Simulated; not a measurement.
Reactions of C₂H₈OSSi (`COCS[SiH3]`).

Program: an electronic-structure code. Geometries: PBE0-D4/def2-TZVP. ΔE: electronic, gas phase. CCSD(T)/CBS adds triple-zeta CCSD(T) − MP2 to the extrapolated MP2 energy (def2 sets, frozen cores). This one scheme is used for every species. DFT in def2-TZVPP. Elements past krypton have def2 core potentials. For Br, In outer-core shells are correlated without core-valence functions, which leaves a few kJ/mol of doubt a bond. Scalar relativity is left out up to krypton. One conformer a species, not always the lowest.

```
                                                                reaction  HF/CBS(def2) (eV)  PBE0-D4 (eV)  B2PLYP (eV)  CCSD/CBS(def2) (eV)  CCSD(T)/CBS(def2) (eV)
                 `COCS[SiH3]` + `OC(O)(O)O` → `OC(O)(O)O[SiH3]` + `COCS`              -0.43         -0.14        -0.29                -0.27                   -0.24
                             `COCS[SiH3]` + `CBN` → `CBN[SiH3]` + `COCS`               0.07          0.28         0.19                 0.18                    0.20
                                `COCS[SiH3]` + HCl → `[SiH3]Cl` + `COCS`              -0.56         -0.34        -0.42                -0.40                   -0.36
`COCS[SiH3]` + `[OH][In]([OH])[Br]` → `C[O][In]([OH])[Br]` + `OCS[SiH3]`               0.26          0.30         0.30                 0.29                    0.30
                                `COCS[SiH3]` + H₂O → `OCS[SiH3]` + CH₃OH               0.15          0.24         0.23                 0.26                    0.28
                         `COCS[SiH3]` + `N=C=N` → `COCN=C=N` + `[SiH3]S`              -0.05          0.12         0.07                 0.08                    0.11
                           `COCS[SiH3]` + `OCCO` → `OCCO[SiH3]` + `COCS`              -0.56         -0.22        -0.39                -0.36                   -0.33
      `COCS[SiH3]` + `BrC1O[SiH2]1` → `[SiH3][Si@H]1O[C@@H]1Br` + `COCS`               0.59          0.46         0.53                 0.54                    0.54
                            `COCS[SiH3]` + `C=N` → `C=NCS[SiH3]` + CH₃OH              -0.11         -0.14        -0.12                -0.14                   -0.14
            `COCS[SiH3]` + `[OH][AlH2]` → `CO[CH2][AlH][OH]` + `[SiH3]S`              -0.14         -0.12        -0.15                -0.15                   -0.12
```

Largest T1 diagnostic: 0.017, for `N=C=N`.

Wall times of runs on species here (2 to 13 atoms): PBE0-D4/def2-TZVPP single point (24 runs), 0.2 to 6 s each on 2 to 4 threads; CCSD(T)/def2-TZVPP single point (24 runs), 0.25 s to 7.4 min each on 2 to 4 threads, plus one NVIDIA H100 GPU for 4 of the runs; PBE0-D4/def2-TZVP relaxation (24 runs), 0.65 to 87 s each on 2 to 4 threads, plus one NVIDIA H100 GPU for 2 of the runs; PBE0-D4/def2-TZVP vibrational analysis (16 runs), 0.8 s to 5.3 min each on 2 to 4 threads. They ran on various AMD EPYC, Arm Neoverse and Intel Xeon processors (where recorded). Some hosts and some GPUs were shared, so the times are rough. The program was a development build.
